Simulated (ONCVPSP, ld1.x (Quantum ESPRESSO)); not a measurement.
Hardness and transferability of assorted potentials

Generated with ld1.x 7.5 (TM, RRKJ, ultrasoft, PAW), atompaw 4.2 or ONCVPSP 4.0.1. The cutoff is in Ry: for ld1.x and atompaw files where the sum of valence levels is converged to 10 mRy in a Bessel basis, for ONCV files where the hardest occupied wave has 1 mHa per electron of residual kinetic energy. The error is the largest all-electron minus pseudo excitation energy over each file’s own test configurations (ionisations up to +4, promotions, holes and added fractions of an electron), all of which were solved. The labels leave out finer settings (local radius, basis sizes, second energies), which also bear on the numbers. Spin-polarised tests are not counted. The rows are a selection from randomly drawn settings: files with unsolved tests, undetermined cutoffs or missed reference levels are left out.

A true bound ghost makes a file unfit for plane-wave use even where its test errors are small: the radial tests pick states by their node count and pass the ghost by.

| element | potential | cutoff (Ry) | largest error (meV) | bound ghosts |
| --- | --- | --- | --- | --- |
| C | ONCV, LDA (Perdew-Wang 92), scalar-relativistic, rc 1.25/2.65 (sp), local smoothed, core correction yes, reference 2s1.5 2p2.5, qcut 5.2/4.1, projectors 2/2 | 45 | +1426 | none |
| Mg | ONCV, LDA (Perdew-Zunger), scalar-relativistic, rc 1.48/0.65 (sp), local smoothed, core correction yes, reference 2s2 2p6 3s2, qcut 7.5/19.1, projectors 2/2 | 276 | +51 | none |
| Nd | TM semilocal, LDA (PZ), scalar-relativistic, rc 2.75/4.20/2.85/3.60 (spdf), local p, core correction yes, reference 5d1 6s1 6p0 | 12 | -55 | none |
| Po | ONCV, LDA (Perdew-Zunger), scalar-relativistic, rc 1.75/2.30/1.50 (spd), local smoothed, core correction yes, reference 5d10 6s2 6p2.5, qcut 3.1/2.9/9.1, projectors 1/1/2 | 74 | -6.2 | s, p |
| Am | ONCV, PBE, scalar-relativistic, rc 2.25/1.65/2.85/1.55 (spdf), local smoothed, core correction yes, reference 5f6.5 6s2 6p6 6d0.5 7s2, qcut 6.2/4.1/4/9.9, projectors 2/2/2/2 | 91 | -35 | none |
| Am | ONCV, PBE, scalar-relativistic, rc 2.55/2.00/2.40/1.45 (spdf), local f, core correction yes, reference 5f7 6s2 6p6 7s1.5, qcut 5.9/3.9/4.6/10.4, projectors 2/1/2/0 | 93 | +14 | s, p |

Fill in the row for Rb: TM semilocal, LDA (PZ), scalar-relativistic, rc 2.90/3.30/4.20 (spd), local d, core correction yes, reference 4d0 5s0.5 5p0.

cutoff 6 Ry, largest error -1.8 meV, bound ghosts: none.

Fill in the row for Cs: ONCV, BLYP, scalar-relativistic, rc 3.35/3.25/3.20 (spd), local smoothed, core correction yes, reference 5s2 5p6 6s1, qcut 3/3.4/2.9, projectors 2/2/2.

cutoff 8 Ry, largest error -305 meV, bound ghosts: none.

Run times: 8 timed runs behind this needed 2.2 to 6.9 s of wall time each (median 3.1 s), on one thread (processor not recorded).
